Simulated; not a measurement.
Species: Lr III. Configuration: [Rn] 5f14 7s1.

All-electron calculation, non-relativistic Kohn-Sham, exchange-only LDA, spin-polarised, spherical densities, point nucleus; open shells are filled with parallel spins first (spin-orbit coupling, left out, can overturn this in heavy ions); relativity is left out, which matters for an element this heavy. Program: a radial shooting solver on a logarithmic mesh with Libxc functionals.

Energy parts (eV):
total: -912664.99
kinetic: 912664.99
electron-nucleus: -2165441.49
Hartree: 353768.65
exchange: -13657.12

Orbitals (lengths in bohr, moments of r in powers of bohr):
orbital,occ.,eigenvalue (eV),<1/r>,<r>
1s up,1,-126954.3,102.4,0.01468
1s down,1,-126954.3,102.4,0.01468
2s up,1,-22536.28,24.40,0.06116
2s down,1,-22536.28,24.40,0.06116
2p up,3,-21892.75,24.46,0.05149
2p down,3,-21892.75,24.46,0.05149
3s up,1,-5896.098,9.706,0.1509
3s down,1,-5896.096,9.706,0.1509
3p up,3,-5572.069,9.681,0.1427
3p down,3,-5572.066,9.681,0.1427
3d up,5,-4964.539,9.647,0.1231
3d down,5,-4964.536,9.647,0.1231
4s up,1,-1579.567,4.494,0.3159
4s down,1,-1579.561,4.494,0.3159
4p up,3,-1423.795,4.427,0.3135
4p down,3,-1423.789,4.427,0.3135
4d up,5,-1131.107,4.295,0.3059
4d down,5,-1131.101,4.295,0.3059
4f up,7,-720.3386,4.098,0.2860
4f down,7,-720.3334,4.098,0.2860
5s up,1,-357.2593,2.162,0.6328
5s down,1,-357.2491,2.162,0.6328
5p up,3,-292.5310,2.074,0.6532
5p down,3,-292.5197,2.075,0.6532
5d up,5,-176.7343,1.878,0.7072
5d down,5,-176.7195,1.878,0.7071
5f up,7,-37.3880,1.426,0.9227
5f down,7,-37.3532,1.427,0.9215
6s up,1,-59.5489,0.8959,1.438
6s down,1,-59.4529,0.8975,1.434
6p up,3,-41.6200,0.7920,1.614
6p down,3,-41.4413,0.7963,1.603
7s up,1,-15.2072,0.3495,3.548
7s down,0,-13.3131,0.3576,3.505

The highest occupied level is 7s up at -15.207 eV. Virial ratio -V/T = 2.00000.

Timing: the calculation behind this took 0.38 s of wall time on one thread (processor not recorded).
